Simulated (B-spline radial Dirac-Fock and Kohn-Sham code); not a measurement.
**Core and valence levels of No**

System: atomic nobelium, [Rn] 5f12 6d2 7s2 (an excited configuration); nuclear rms radius 5.8989 fm (A = 259).

Input of the calculation (task.json; shells as n, l, electrons):

```json
{"items": [{
  "Z": 102,
  "q": 0,
  "cfg": [[1, 0, 2], [2, 0, 2], [2, 1, 6], [3, 0, 2], [3, 1, 6], [3, 2, 10], [4, 0, 2], [4, 1, 6], [4, 2, 10], [4, 3, 14], [5, 0, 2], [5, 1, 6], [5, 2, 10], [5, 3, 12], [6, 0, 2], [6, 1, 6], [6, 2, 2], [7, 0, 2]],
  "A": 259,
  "rrms": 5.8989,
  "do": ["binding"]
}]}
```

Launch: `python xray_run.py task.json out`

These are calculated numbers from a radial finite-basis atomic code; the model is Dirac-Fock (average of configuration) total-energy differences with a finite nucleus, the Breit interaction including its frequency dependence, and self-energy and vacuum-polarisation corrections. Correlation energy is missing from these numbers. Energies are counted from the vacuum level. Subshells whose hole state is unreliable or did not converge are left out.

All terms are in eV, carry their sign (relaxation lowers the binding energy) and add up to the binding energy; ⟨r⟩ is the mean radius of the orbital in the initial state.

| subshell | −ε (Koopmans) | relaxation | Gaunt | retardation | QED | binding energy | ⟨r⟩ (bohr) |
| --- | --- | --- | --- | --- | --- | --- | --- |
| K (1s) | 150401.2 | -119.04 | -768.32 | 74.91 | -372.09 | 149216.7 | 0.012 |
| L1 (2s) | 29478.2 | -72.48 | -99.30 | 8.09 | -66.10 | 29248.4 | 0.048 |
| L2 (2p1/2) | 28513.1 | -79.24 | -165.57 | 14.11 | -8.97 | 28273.4 | 0.038 |
| L3 (2p3/2) | 22021.2 | -70.64 | -98.17 | 24.89 | -9.42 | 21867.9 | 0.050 |
| M1 (3s) | 7780.0 | -43.24 | -20.70 | 1.80 | -15.43 | ? | 0.125 |
| M2 (3p1/2) | 7336.4 | -45.19 | -33.94 | 2.28 | -2.57 | 7256.9 | 0.117 |
| M3 (3p3/2) | 5787.6 | -40.43 | -19.55 | 5.23 | -2.66 | 5730.2 | 0.138 |
| M4 (3d3/2) | 5105.8 | -44.60 | -14.96 | 1.54 | 0.97 | 5048.7 | 0.118 |
| M5 (3d5/2) | 4815.0 | -43.14 | -10.60 | 1.68 | 0.29 | 4763.2 | 0.124 |
| N1 (4s) | 2153.2 | -22.82 | -5.09 | 0.45 | -4.25 | 2121.5 | 0.270 |
| N2 (4p1/2) | 1945.0 | -23.15 | -8.41 | 0.53 | -0.61 | 1913.3 | 0.267 |
| N3 (4p3/2) | 1516.1 | -20.62 | -4.34 | 1.32 | -0.66 | 1491.8 | 0.305 |
| N4 (4d3/2) | 1190.2 | -21.14 | -2.68 | 0.23 | 0.30 | 1166.9 | 0.298 |
| N5 (4d5/2) | 1114.6 | -20.44 | -1.60 | 0.28 | 0.12 | 1092.9 | 0.309 |
| O1 (5s) | 525.3 | -11.24 | -1.22 | 0.10 | -1.14 | 511.8 | 0.550 |
| O2 (5p1/2) | 436.3 | -10.93 | -1.98 | 0.11 | -0.13 | 423.4 | 0.566 |
| O3 (5p3/2) | 324.2 | -9.38 | -0.89 | 0.31 | -0.14 | 314.1 | 0.644 |
| O4 (5d3/2) | 192.0 | -8.52 | -0.37 | 0.02 | 0.09 | 183.2 | 0.702 |
| O5 (5d5/2) | 175.0 | -8.08 | -0.14 | 0.04 | 0.05 | 166.8 | 0.729 |
| O6,7 (5f) | 25.14 | -5.72 | 0.18 | -0.03 | 0.06 | 19.63 | 0.991 |
| P1 (6s) | 85.53 | -3.76 | -0.21 | 0.01 | -0.23 | 81.33 | 1.202 |
| P2 (6p1/2) | 55.48 | -3.39 | -0.31 | 0.01 | -0.01 | 51.77 | 1.318 |
| P3 (6p3/2) | 35.44 | -2.47 | -0.10 | 0.04 | 0.00 | 32.91 | 1.583 |
| P4,5 (6d) | 5.55 | -0.82 | 0.01 | 0.00 | 0.02 | 4.76 | 2.824 |
| Q1 (7s) | 7.13 | -0.39 | -0.01 | 0.00 | -0.02 | 6.71 | 3.563 |

Question: Which binding energy belongs in the row of M1 (3s)?

Answer: 7702.5 eV, the sum of the terms in that row (to rounding).

For the deepest level, K (1s), the Breit terms make up -0.465 % of the binding energy, QED -0.249 % and orbital relaxation -0.080 %.
